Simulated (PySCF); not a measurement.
Members of one series of related molecules.

All values: B3LYP/def2-SVPD (PySCF) at PBE0-D3(BJ)/def2-SVP geometries, gas phase, one conformer each. Core orbitals are frozen in the response; Δα² is half the sum of the squared differences of the principal polarisabilities. The calculation is non-relativistic, for germanium too.

Question: Rank by dipole moment, lowest first.
A. `[CH3:1][C:2](=[O:3])[C:4]1=[CH:5][GeH2:6][CH:7]=[CH:8]1` with C1–C2–C4–C5 178°
B. `[GeH3:1][O:2][C:3]1=[CH:4][GeH2:5][CH:6]=[CH:7]1` with Ge1–O2–C3–C4 1°
C. `[SiH3:1][CH2:2][C:3]1=[CH:4][GeH2:5][CH:6]=[CH:7]1` with Si1–C2–C3–C4 98°
D. `[CH3:1]/[N:2]=[CH:3]/[C:4]1=[CH:5][GeH2:6][CH:7]=[CH:8]1` with N2–C3–C4–C5 0°
E. `FC(F)(F)C1=[CH][GeH2][CH]=C1`

Answer: C (0.74 D), D (1.31 D), B (1.49 D), E (2.49 D), A (2.91 D).

Question: Rank by vertical ionisation energy (ΔSCF), lowest first.
A. `[GeH3][O]C1=[CH][GeH2][CH]=C1`
B. `FC(F)(F)C1=[CH][GeH2][CH]=C1`
C. `C/N=C/C1=[CH][GeH2][CH]=C1`
D. `ClC1=[CH][GeH2][CH]=C1`

Answer: A (8.07 eV), C (8.30 eV), D (8.78 eV), B (9.25 eV).

Question: Rank by polarisability anisotropy Δα, highest first.
A. `[CH3:1]/[N:2]=[CH:3]/[C:4]1=[CH:5][GeH2:6][CH:7]=[CH:8]1` with N2–C3–C4–C5 0°
B. `[CH]1=CC(Cl)=[CH][GeH2]1`
C. `[CH]1=CC(C(F)(F)F)=[CH][GeH2]1`
D. `[CH3:1][C:2](=[O:3])[C:4]1=[CH:5][GeH2:6][CH:7]=[CH:8]1` with C1–C2–C4–C5 178°
E. `[OH:1][B:2]([OH:3])[C:4]1=[CH:5][GeH2:6][CH:7]=[CH:8]1` with H–O1–B2–O3 0°, O1–B2–O3–H 0°

Answer: A (11.45 Å³), D (8.53 Å³), E (8.02 Å³), B (7.59 Å³), C (5.74 Å³).

All values together:

```tsv
SMILES	formula	μ (D)	HOMO (eV)	LUMO (eV)	α (Å³)	Δα (Å³)	electrons	α per electron (Å³)	ΔSCF removal energy (eV)
[GeH3][O]C1=[CH][GeH2][CH]=C1	C4H8Ge2O	1.49	-6.14	-1.30	16.42	7.84	104	0.158	8.07
CC(=O)C1=[CH][GeH2][CH]=C1	C6H8GeO	2.91	-6.88	-2.45	15.27	8.53	84	0.182	8.86
OB(O)C1=[CH][GeH2][CH]=C1	C4H7BGeO2	2.83	-6.40	-1.72	14.52	8.02	84	0.173	8.42
FC(F)(F)C1=[CH][GeH2][CH]=C1	C5H5F3Ge	2.49	-7.17	-2.18	13.07	5.74	94	0.139	9.25
[SiH3]CC1=[CH][GeH2][CH]=C1	C5H10GeSi	0.74	-6.37	-1.57	17.42	8.12	86	0.203	8.26
ClC1=[CH][GeH2][CH]=C1	C4H5ClGe	1.52	-6.77	-1.92	13.37	7.59	78	0.171	8.78
C/N=C/C1=[CH][GeH2][CH]=C1	C6H9GeN	1.31	-6.45	-2.21	16.97	11.45	84	0.202	8.30
```

Conformers: `[GeH3:1][O:2][C:3]1=[CH:4][GeH2:5][CH:6]=[CH:7]1` with Ge1–O2–C3–C4 1°; `[CH3:1][C:2](=[O:3])[C:4]1=[CH:5][GeH2:6][CH:7]=[CH:8]1` with C1–C2–C4–C5 178°; `[OH:1][B:2]([OH:3])[C:4]1=[CH:5][GeH2:6][CH:7]=[CH:8]1` with H–O1–B2–O3 0°, O1–B2–O3–H 0°; `[SiH3:1][CH2:2][C:3]1=[CH:4][GeH2:5][CH:6]=[CH:7]1` with Si1–C2–C3–C4 98°; `[CH3:1]/[N:2]=[CH:3]/[C:4]1=[CH:5][GeH2:6][CH:7]=[CH:8]1` with N2–C3–C4–C5 0°.

Q: By how much does the ΔSCF value exceed −ε(HOMO) over the species that have both?

A: By 1.85 to 2.08 eV, 1.97 eV on average, over 7 species.

Time and hardware: 7 timed runs behind this (TDDFT B3LYP/def2-SVPD; inputs of 11 to 17 atoms) took 2.4 to 4.4 min of wall time each (median 3.3 min), on one thread of various Arm Neoverse processors. The hosts were shared with other jobs, which can slow a run.
